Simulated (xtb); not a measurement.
CH$_{2}$Cl, doublet, from a rough starting geometry.

Here is a job for xtb.
```
$ xtb mol.xyz --gfn 2 --uhf 1 --opt vtight --json

# file mol.xyz
4

C      0.04997614     0.23605234    -0.25345435
Cl     0.01752091     0.26921469     1.55004560
H      0.90727644    -0.19455623    -0.61250269
H     -0.86855675    -0.20075449    -0.60889021
```

### Question
What does this run give for the total energy at the end of the optimisation, dipole moment?

### Answer

| Item | Value |
|---|---|
| total energy at the end of the optimisation | -7.6196 Eh |
| dipole moment | 0.83 D |
